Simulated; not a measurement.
`CBNC[SiH3]` + `[SiH3]C1=CN1` → `[SiH3]C1=CN1[SiH3]` + `CBNC`  (ligand exchange at the Si–C bond)

Calculated with an electronic-structure code (gas phase, PBE0-D4/def2-TZVP geometries, no zero-point term in ΔE). CCSD(T)/CBS adds triple-zeta CCSD(T) − MP2 to the extrapolated MP2 energy (def2 sets, frozen cores). One conformer a species, not always the lowest.

```
             level  ΔE (eV)
   CCSD/def2-TZVPP    -0.40
    MP2/def2-QZVPP    -0.48
SCS-MP2/def2-QZVPP    -0.47
    CCSD/CBS(def2)    -0.41
```

(1) What does CCSD(T)/CBS give? (Estimate.)

Largest T1 diagnostic among the species: 0.014.

## Answers

(1) The program gave: -0.42 eV. The listed levels differ from it by 0.02, -0.06, -0.05, 0.01 eV.

CCSD(T)/CBS has its own doubt, a few kJ/mol and more with outer-core shells, so smaller differences from it don't rank the levels.

Wall-clock times of runs on species here: PBE0-D4/def2-TZVP vibrational analysis (2 runs), 2.1 to 3.1 min each. They ran on 2 threads of Arm Neoverse V1 (where recorded). Some shared hosts; development build.
